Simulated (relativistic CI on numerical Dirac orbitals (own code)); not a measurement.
**One change at a time: Fm53+**

Base calculation: Dirac-Coulomb-Breit CI, separate exchange-only KLI orbitals for each configuration, a model potential for QED, unscaled Slater integrals.

Configuration list (outside the closed core [Ar] 3d10): 4s²4p⁶4d¹⁰4f, 4s²4p⁶4d⁹4f², 4s²4p⁵4d¹⁰4f², 4s²4p⁶4d¹⁰5s, 4s²4p⁶4d¹⁰5p, 4s4p⁶4d¹⁰4f², 4s²4p⁶4d⁹4f5s, 4s²4p⁶4d¹⁰5d, 4s²4p⁶4d⁹4f5p, 4s²4p⁶4d¹⁰5f, 4s²4p⁶4d¹⁰5g, 4s²4p⁵4d¹⁰4f5s, 4s²4p⁶4d¹⁰6s, 4s²4p⁶4d¹⁰6p, 4s²4p⁶4d⁹4f5f, 4s²4p⁶4d¹⁰6d, 4s²4p⁶4d¹⁰6f, 4s4p⁶4d¹⁰5s², 4s²4p⁶4d¹⁰7s, 4s²4p⁶4d¹⁰7p, 4s4p⁶4d¹⁰4f5p, 4s4p⁶4d¹⁰5p², 4s²4p⁶4d¹⁰8s, 4p⁶4d¹⁰4f³, 4p⁶4d⁹4f⁴, 4p⁵4d¹⁰4f⁴, 4p⁶4d⁹4f³5s. Double excitations out of closed p, d and f shells are left out; levels of such configurations are missing from the list, as are those of other unlisted configurations, and high levels can miss mixing partners. These lack a partner that the ground configuration has and come out too high: 4s²4p⁶4d⁹4f5p, 4s²4p⁵4d¹⁰4f5s, 4s²4p⁶4d⁹4f5f.

Variants: (1) valence Slater integrals scaled by 0.9; (2) Breit term removed; (3) configuration mixing switched off. Shifts of the energy above 4s²4p⁶4d¹⁰4f ²F°5/2, in eV, for the lowest level and the first level of each name with at least 55 % of one term (blank where a level changes its place among those of its configuration and J or its character, or is not in the variant):

| Level | Base | Δ(1) | Δ(2) | Δ(3) |
| --- | --- | --- | --- | --- |
| 4s²4p⁶4d¹⁰4f ²F°5/2 | 0.000 | 0.000 | 0.000 | 0.000 |
| 4s²4p⁶4d¹⁰4f ²F°7/2 | 24.882 | 0.000 | +0.816 | 0.000 |
| 4s²4p⁶4d⁹4f² ⁴F3/2 | 323.686 | +1.845 | +0.974 | -0.157 |
| 4s²4p⁶4d⁹4f² ⁴P1/2 | 340.223 | +0.229 | +0.899 | -0.054 |
| 4s²4p⁶4d⁹4f² ⁴K15/2 | 350.932 | +1.277 | +2.529 | -0.225 |
| 4s²4p⁶4d⁹4f² ²L17/2 | 357.314 | +0.693 | +2.991 | -0.217 |
| 4s²4p⁶4d⁹4f² ²D3/2 | 358.789 | +0.566 | +1.719 | -0.136 |
| 4s²4p⁶4d⁹4f² ⁴K17/2 | 375.974 | +1.053 | +3.431 | -0.222 |

At this charge energies of transitions that change n are usually good to better than 1 %, and those within a shell (Δn = 0) to a few per cent.

Ionisation energy from the two ground configurations alone: base 2988.4 eV; Breit term removed 2989.53 eV. The NIST ASD value (theoretical) is 2950 eV.

LS names give the leading component of a level, which can be under half, so a name can repeat, a term be missing and a line seem to break the LS rules.

Run times: 4 timed runs behind this took 3.1 to 4.6 s of wall time each, on one thread of Intel Xeon Platinum 8375C (Ice Lake). The hosts were shared with other jobs.
